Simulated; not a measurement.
Reactions of C3H7FSi, SMILES `C=C[SiH](C)F`.

Gas-phase electronic energies from the program, PBE0-D4/def2-TZVP geometries. CCSD(T)/CBS is the MP2 limit (def2-TZVPP, def2-QZVPP) plus CCSD(T) − MP2 in def2-TZVPP, frozen cores. This one scheme is used for every species. def2 core potentials past Kr. For In outer-core shells are correlated without core-valence functions, which leaves a few kJ/mol of doubt a bond. One conformer a species, not always the lowest.

Task: Order these by ΔE at CCSD(T)/CBS, lowest first. (An estimate is asked.)
A. `C=C[SiH](C)F` → `C/C([SiH3])=C\F`
B. `C=C[SiH](C)F` → `C=C([SiH3])CF`
C. `C=C[SiH](C)F` + CH₃OH → `CO[SiH](C)F` + `C=C`
D. `C=C[SiH](C)F` + `F[SiH2]N[SiH](F)F` → `C=C[SiH](F)N[SiH2]F` + `C[SiH](F)F`
E. `C=C[SiH](C)F` → `CC(C)[Si]F`
F. `C=C[SiH](C)F` + `[SiH3][O][In]([Cl])[O][SiH3]` → `C=C[SiH](C)O[SiH3]` + `[F][In]([Cl])[O][SiH3]`
G. `C=C[SiH](C)F` → `C[Si@H]1C[C@H]1F`
H. `C=C[SiH](C)F` + H–F → `C=C[SiH](F)F` + CH₄

Result: H (-151.0 kJ/mol), C (-111.1 kJ/mol), D (-3.8 kJ/mol), F (+20.2 kJ/mol), E (+114.0 kJ/mol), A (+248.2 kJ/mol), B (+265.8 kJ/mol), G (+282.7 kJ/mol).

Largest T1 diagnostic: 0.015, for `[F][In]([Cl])[O][SiH3]`.

Wall-clock times of runs on species here: PBE0-D4/def2-TZVP vibrational analysis (12 runs), 1.2 s to 7.6 min each. They ran on 2 to 4 threads of various AMD EPYC, Arm Neoverse and Intel Xeon processors (where recorded), plus one NVIDIA H100 GPU for one of the runs. Some shared hosts and GPUs; development build.
